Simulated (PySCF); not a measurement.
CCuO, charge +1, multiplicity 1. Atoms are numbered in the order given.

```xyz
3

Cu     0.0000     0.0000     0.8342
C      0.0000     0.0000    -1.0915
O      0.0000     0.0000    -2.2052
```
Charge +1, spin multiplicity 1.

The structure is a stationary point at ωB97X-D3(BJ)/def2-TZVP. The spin state was assumed, not searched.

The numbers are results of PySCF with r2SCAN/def2-TZVPD, not measurements.

Mulliken values depend strongly on the basis, most of all with diffuse functions as here. ESP charges are fitted to the potential on shells at 1.4 to 2.0 van der Waals radii. Atomic charges (e):

```json
[
 {"atom": "Cu1", "meta-Löwdin": "0.82", "ESP fit": "___", "Mulliken": "0.66", "IAO": "0.85"},
 {"atom": "C2", "meta-Löwdin": "0.19", "ESP fit": "___", "Mulliken": "0.25", "IAO": "0.18"},
 {"atom": "O3", "meta-Löwdin": "0.00", "ESP fit": "___", "Mulliken": "0.09", "IAO": "-0.04"}
]
```

Problem. Complete the blanks. (Estimate from the structure and the level; the computed values follow.)

Solution. 
- Cu1, ESP fit: 0.95
- C2, ESP fit: -0.19
- O3, ESP fit: 0.24
